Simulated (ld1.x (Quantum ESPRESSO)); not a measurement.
**Pseudopotential generation for cobalt (Co): PAW, LDA (PZ), scalar-relativistic.**

| Item | Value |
| --- | --- |
| Element | Co |
| Generator | ld1.x (Quantum ESPRESSO) 7.5 |
| Type | PAW |
| Functional | LDA (PZ) |
| Relativity | scalar-relativistic |
| Frozen core | [Ne] 3s2 |
| Valence charge | 15 |
| Reference configuration | 3p6 3d7 4s0 4p0 (charge +2) |
| Partial waves | 4s (bound, empty): rcut 1.35, rcutus 1.85 bohr; 4s channel at 0.15 Ry: rcut 1.35, rcutus 1.85 bohr; 3p (bound): rcut 1.20, rcutus 1.35 bohr; 4p (bound, empty): rcut 1.20, rcutus 1.35 bohr; 3d (bound): rcut 1.20, rcutus 1.50 bohr; 3d channel at 3.3 Ry: rcut 1.20, rcutus 1.50 bohr |
| Local potential | all-electron potential smoothed inside 1.70 bohr (lloc = -2) |
| Core correction | Bessel-smoothed model core inside 1.05 bohr |
| Augmentation charge | PSQ, radius 1.15 bohr |

All-electron outer shells of the reference configuration (LDA (PZ), scalar-relativistic, ld1.x):

| shell | level (eV) | outermost node (bohr) | outermost maximum (bohr) |
| --- | --- | --- | --- |
| 3s | -121.03 | 0.31 | 0.67 |
| 3p | -84.69 | 0.28 | 0.68 |
| 3d | -27.39 | – | 0.66 |
| 4s | -21.11 | 0.95 | 2.07 |
| 4p | -14.70 | 1.03 | 2.47 |

Calculated quality:

```
Cutoffs needed                            : 60 Ry and 100 Ry (the cutoffs (Ry, on a coarse ladder) from which the occupation-weighted sum of valence levels, in a spherical-Bessel basis at the reference potential, stays within 10 and 1 mRy of its value at 400 Ry)
Ghost test                                : no extra level below or beside the all-electron valence levels (s, p, d, f tested) (spherical-Bessel basis up to 400 Ry, 20 bohr box)
Configuration tests                       : test run stopped at test 1 of 9 (negative rho)
Lowest eigenvalue of the overlap operator : 0.11 (p channel)
Density cutoff estimated by the generator : 323 Ry
```

Generation and tests took about 1.9 s on one core of a shared server CPU.
